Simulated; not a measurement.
`C[O][Al]([OH])[SH]`. Total charge 0; spin multiplicity 1.

```xyz
10

C     0.5134    1.6514    0.9843
O    -0.1239    0.4083    0.9637
Al   -0.3521   -0.7956   -0.1752
O    -1.2260   -2.1592    0.2907
S     0.4956   -0.5123   -2.1670
H     1.2817    1.6653    1.7640
H     0.9958    1.8964    0.0295
H    -0.2111    2.4408    1.2087
H    -1.4153   -2.9029   -0.2765
H     0.0419   -1.6922   -2.6223
```

(1) What are the harmonic wavenumbers in cm⁻¹ at PBE0-D4/def2-TZVP (finite differences of forces, unscaled)? (An estimate is asked.)

(2) Is this a minimum?

(3) Give the ideal-gas thermochemistry at 298.15 K and 1 bar (rigid rotor, harmonic oscillator; point group Cs, symmetry number 1).

(4) And at 400, 500, 600, 800 and 1000 K?

(5) Rotational constants (cm⁻¹)?

Answers

(1) The program gave: 64, 79, 91, 184, 187, 241, 254, 281, 448, 595, 648, 727, 917, 1182, 1191, 1240, 1489, 1493, 1503, 2714, 3005, 3069, 3085, 3984.

(2) Yes, all 24 modes are real.

(3) Zero-point energy 171.5 kJ/mol; H(298) − E = 196.4 kJ/mol; entropy 382.2 J/(mol·K), of which translation 167.3, rotation 116.0, vibration 98.9; G(298) − E = 82.5 kJ/mol. Modes under 100 cm⁻¹ are hindered rotations or soft bends, so the harmonic entropy is rough.

(4) 
```
T (K)  H − E (kJ/mol)  S (J/mol/K)  G − E (kJ/mol)
  400           209.2        419.1            41.6
  500           223.2        450.2            -1.9
  600           238.3        477.7           -48.3
  800           271.2        524.9          -148.7
 1000           306.9        564.7          -257.8
```

(5) 0.1135, 0.07987, 0.0473.

Wall times of runs on this molecule (10 atoms): PBE0-D4/def2-TZVP relaxation, 36 s; PBE0-D4/def2-TZVP vibrational analysis, 2.3 min. They ran on 4 threads of Arm Neoverse V1. The hosts were shared with other jobs. The program was a development build.
